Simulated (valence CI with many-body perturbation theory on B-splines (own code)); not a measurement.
No LXXXIX: electric-dipole lines

Method: valence CI with perturbative core correlation (CI+MBPT): four valence electrons over a frozen Dirac-Fock core [Ne], radial functions for each j: 11 s, 11 p, 10 d, 8 f, 5 g, 2 h, with the one-electron correlation potential Σ1 (screened to all orders), the two-electron term Σ2, the three-electron term Σ3, Breit, model QED; selected single and double excitations, second order for the rest, scaled by the run's own slope (own B-spline code, finite nucleus).

No measured spectrum was set against this ion. As an estimate, large intervals hold to a few tenths of a per cent, small ones and those within an open d or f shell to about a per cent. Among the levels kept, up to 640 cm⁻¹ of a level comes from second order outside the variational space, and about a tenth of that is noise between levels of different J, which matters for small intervals.

Lines 1 to 50 of 523 in falling wavelength, among levels below 6599.0 eV, chosen from the strongest by gf and those to the six lowest levels. Wavelengths and rates use the calculated energies. Electric multipoles are in the length gauge, E1 and E2 with the static RPA response of the core. Weak lines are less certain than strong ones. Lines between different terms over intervals too small for the method are left out, as are lines whose strength nearly cancels. Where a level lies close to another of its J and parity, the split of strength between their lines is uncertain. The highest levels of a list are the least certain.

Levels are named by their leading jj configuration (3d3/2^4 stands for four electrons in 3d with j = 3/2), which in mixed levels can hold well under half, so a name can repeat and another be missing. Letters in brackets count levels of one name in rising energy.

```tsv
λ vac (Å)	Upper	Lower	A (s⁻¹)	S (a.u.) with core polarisation	S without
52.83	(3s 3p1/2 3d3/2 3d5/2) J=5	(3s^2 3d3/2 3d5/2) J=4	2.50e+10	2.00e-02	2.03e-02
50.60	(3s 3p1/2 3p3/2 3d3/2) J=4	(3s^2 3p3/2 3d3/2) J=3	2.45e+10	1.41e-02	1.43e-02
44.90	(3s 3p1/2 3d5/2^2) J=5	(3s^2 3d5/2^2) J=4	6.29e+10	3.09e-02	3.12e-02
44.89	(3s 3p1/2 3p3/2 3d5/2) J=5	(3s^2 3p3/2 3d5/2) J=4	4.89e+10	2.40e-02	2.43e-02
44.51	(3s 3p1/2 3p3/2^2) J=3	(3s^2 3p3/2^2) J=2	3.97e+10	1.21e-02	1.22e-02
44.16	(3s 3p1/2^2 3p3/2) J=2	(3s^2 3p1/2 3p3/2) J=2	3.02e+10	6.42e-03	6.50e-03
44.03	(3s 3p1/2 3d5/2^2) J=3 [a]	(3s^2 3d5/2^2) J=2	5.85e+10	1.72e-02	1.74e-02
43.93	(3s 3p1/2 3p3/2 3d5/2) J=4 [c]	(3s^2 3p3/2 3d5/2) J=3	3.63e+10	1.37e-02	1.38e-02
43.28	(3s 3p1/2 3p3/2 3d5/2) J=3 [b]	(3s^2 3p3/2 3d5/2) J=2	4.95e+10	1.39e-02	1.40e-02
42.75	(3s 3p1/2^2 3d5/2) J=3	(3s^2 3p1/2 3d5/2) J=3	4.27e+10	1.15e-02	1.17e-02
42.74	(3s 3p1/2 3p3/2 3d3/2) J=3 [c]	(3s^2 3p3/2 3d3/2) J=3	5.41e+10	1.46e-02	1.48e-02
42.30	(3s 3p1/2^2 3p3/2) J=2	(3s^2 3p1/2 3p3/2) J=1	4.18e+10	7.81e-03	7.90e-03
42.17	(3s 3p1/2^2 3d5/2) J=3	(3s^2 3p1/2 3d5/2) J=2	6.64e+10	1.72e-02	1.74e-02
41.87	(3s 3p1/2 3d5/2^2) J=2 [b]	(3s^2 3d5/2^2) J=2	6.31e+10	1.14e-02	1.16e-02
41.65	(3s 3p1/2 3d3/2 3d5/2) J=4 [a]	(3s 3p1/2 3p3/2 3d5/2) J=3 [c]	4.07e+10	1.31e-02	1.32e-02
41.34	(3p1/2^2 3p3/2 3d5/2) J=3	(3s 3p1/2 3p3/2 3d5/2) J=2 [c]	4.91e+10	1.20e-02	1.21e-02
41.22	(3s 3p1/2^2 3d3/2) J=1	(3s^2 3p1/2 3d3/2) J=2	8.27e+10	8.57e-03	8.68e-03
41.20	(3p1/2 3p3/2^2 3d3/2) J=4	(3s 3p3/2^2 3d3/2) J=4	4.01e+10	1.25e-02	1.26e-02
41.14	(3s 3p1/2 3d5/2^2) J=4 [b]	(3s^2 3d5/2^2) J=4	5.22e+10	1.61e-02	1.63e-02
40.74	(3s 3p1/2 3d5/2^2) J=3 [b]	(3s^2 3d5/2^2) J=4	6.77e+10	1.58e-02	1.60e-02
40.70	(3s 3p1/2 3d3/2 3d5/2) J=3 [d]	(3s^2 3d3/2 3d5/2) J=4	4.74e+10	1.10e-02	1.12e-02
40.52	(3p1/2^2 3d5/2^2) J=4	(3s 3p1/2 3d5/2^2) J=3 [b]	9.54e+10	2.82e-02	2.85e-02
40.50	(3s 3p1/2 3p3/2 3d5/2) J=3 [d]	(3s^2 3p3/2 3d5/2) J=3	4.99e+10	1.14e-02	1.16e-02
40.41	(3s 3p1/2^2 3d3/2) J=1	(3s 3p1/2^2 3p3/2) J=1	3.43e+10	3.35e-03	3.38e-03
40.14	(3p1/2^2 3d5/2^2) J=4	(3s 3p1/2 3d5/2^2) J=4 [b]	8.05e+10	2.31e-02	2.34e-02
39.67	(3s 3p1/2^2 3d5/2) J=2	(3s^2 3p1/2 3d5/2) J=3	9.60e+10	1.48e-02	1.50e-02
39.65	(3s 3p1/2^2 3p3/2) J=1	(3s^2 3p1/2 3p3/2) J=2	8.96e+10	8.27e-03	8.36e-03
39.63	(3s 3p1/2^2 3d3/2) J=2	(3s^2 3p1/2 3d3/2) J=2	7.28e+10	1.12e-02	1.13e-02
39.61	(3p1/2^2 3p3/2 3d3/2) J=3	(3s 3p1/2 3p3/2 3d3/2) J=3 [c]	6.07e+10	1.30e-02	1.32e-02
39.46	(3p1/2^2 3d3/2 3d5/2) J=3	(3s 3p1/2 3d3/2 3d5/2) J=3 [b]	6.52e+10	1.39e-02	1.40e-02
39.43	(3p1/2^2 3d5/2^2) J=2	(3s 3p1/2 3d5/2^2) J=2 [b]	1.09e+11	1.65e-02	1.67e-02
38.90	(3s^2 3p1/2 3d3/2) J=2	(3s^2 3p1/2 3p3/2) J=2	2.77e+10	4.03e-03	4.07e-03
38.88	(3s 3p1/2^2 3d3/2) J=2	(3s 3p1/2^2 3p3/2) J=1	2.62e+10	3.79e-03	3.84e-03
38.55	(3p1/2^2 3p3/2 3d5/2) J=3	(3s 3p1/2 3p3/2 3d5/2) J=4 [c]	7.31e+10	1.45e-02	1.46e-02
38.33	(3s 3p1/2 3p3/2 3d5/2) J=3 [c]	(3s^2 3p3/2 3d5/2) J=4	7.25e+10	1.41e-02	1.43e-02
38.15	(3s 3p1/2^2 3p3/2) J=1	(3s^2 3p1/2 3p3/2) J=1	3.83e+10	3.15e-03	3.18e-03
37.94	(3s 3p3/2 3d3/2^2) J=2 [a]	(3s 3p3/2^2 3d3/2) J=3 [a]	8.35e+10	1.13e-02	1.14e-02
37.73	(3s 3p3/2 3d3/2^2) J=3 [a]	(3s 3p3/2^2 3d3/2) J=4	1.14e+11	2.11e-02	2.14e-02
37.73	(3p1/2^2 3d3/2^2) J=2	(3p1/2^2 3p3/2 3d3/2) J=2	1.02e+11	1.35e-02	1.37e-02
37.69	(3p1/2^2 3d5/2^2) J=2	(3s 3p1/2 3d5/2^2) J=3 [a]	1.62e+11	2.14e-02	2.16e-02
37.69	(3p1/2^2 3d3/2 3d5/2) J=2	(3p1/2^2 3p3/2 3d5/2) J=3	8.30e+10	1.10e-02	1.11e-02
37.62	(3p1/2^2 3d3/2 3d5/2) J=4	(3s 3p1/2 3d3/2 3d5/2) J=4 [b]	7.38e+10	1.75e-02	1.77e-02
37.53	(3p1/2^2 3p3/2 3d5/2) J=2	(3s 3p1/2 3p3/2 3d5/2) J=3 [b]	1.29e+11	1.68e-02	1.70e-02
37.49	(3p1/2^2 3d3/2^2) J=2	(3s 3p1/2 3d3/2^2) J=3	1.69e+11	2.19e-02	2.22e-02
37.45	(3s 3p1/2 3d3/2^2) J=3	(3s 3p1/2 3p3/2 3d3/2) J=4	1.02e+11	1.85e-02	1.87e-02
37.38	(3p1/2^2 3p3/2 3d5/2) J=4	(3s 3p1/2 3p3/2 3d5/2) J=5	6.30e+10	1.46e-02	1.48e-02
37.36	(3s 3p1/2 3p3/2 3d3/2) J=2 [b]	(3s 3p1/2 3p3/2^2) J=3	1.48e+11	1.91e-02	1.93e-02
37.11	(3p1/2^2 3d5/2^2) J=4	(3s 3p1/2 3d5/2^2) J=5	1.52e+11	3.46e-02	3.50e-02
36.98	(3p1/2^2 3d3/2 3d5/2) J=4	(3s 3p1/2 3d3/2 3d5/2) J=5	1.54e+11	3.45e-02	3.49e-02
36.62	(3p1/2^2 3p3/2 3d3/2) J=1	(3s 3p1/2 3p3/2 3d3/2) J=2 [b]	1.58e+11	1.15e-02	1.16e-02
```

Cost: the calculation behind this needed 73 s of wall time on one thread of Intel Xeon 6975P-C (Granite Rapids). The host was shared, so the time is rough.
